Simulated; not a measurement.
Reactions of C₄H₆, SMILES `CC#CC`.

Isolated molecules relaxed with PBE0-D4/def2-TZVP; ΔE leaves out vibrations. CBS: MP2 limit from def2 TZ/QZ plus the TZ coupled-cluster correction, frozen cores. This one scheme is used for every species. Functionals use def2-TZVPP. B3LYP here is the variant with VWN-RPA as its local correlation; programs differ in this. Elements past krypton have def2 core potentials. For Mg, Sn outer-core shells are correlated without core-valence functions, which leaves a few kJ/mol of doubt a bond. One conformer a species, not always the lowest.

| reaction | ωB97M-V (kcal/mol) | B3LYP-D4 (kcal/mol) | HF/CBS(def2) (kcal/mol) | CCSD(T)/CBS(def2) (kcal/mol) |
| --- | --- | --- | --- | --- |
| `CC#CC` + ethane → `CC#CCC` + CH₄ | -1.6 | -1.6 | -0.7 | -1.9 |
| `CC#CC` + `[NH2][Mg][SH]` → `C[S][Mg][NH2]` + `C#CC` | 12.9 | 13.0 | 13.9 | 12.1 |
| `CC#CC` + `[SnH4]` → `CC#[C][SnH3]` + CH₄ | -10.4 | -9.9 | -10.6 | -12.6 |
| `CC#CC` + `OC=S` → `CC#COC=S` + CH₄ | 19.7 | 18.2 | 21.1 | 20.5 |
| `CC#CC` + `BNC=C` → `BNC(=C)C` + `C#CC` | 1.4 | 2.4 | 3.9 | 0.8 |
| `CC#CC` + `C=CF` → `C=C(F)C#CC` + CH₄ | -4.3 | -6.0 | -1.8 | -4.6 |
| `CC#CC` + `NBS` → `CNBS` + `C#CC` | 12.5 | 12.6 | 12.6 | 12.0 |
| `CC#CC` + `CB(C)N` → `CNB(C)C` + `C#CC` | 13.5 | 13.6 | 14.4 | 12.9 |

Largest T1 diagnostic: 0.018, for `OC=S`.

Wall times of runs on species here (5 to 15 atoms): PBE0-D4/def2-TZVPP single point (19 runs), 0.25 to 3.6 s each on 2 to 4 threads; CCSD(T)/def2-TZVPP single point (19 runs), 0.55 s to 15 min each on 2 to 4 threads, plus one NVIDIA H100 GPU for one of the runs. They ran on various AMD EPYC, Arm Neoverse and Intel Xeon processors (where recorded). Some hosts and some GPUs were shared, so the times are rough. The program was a development build.
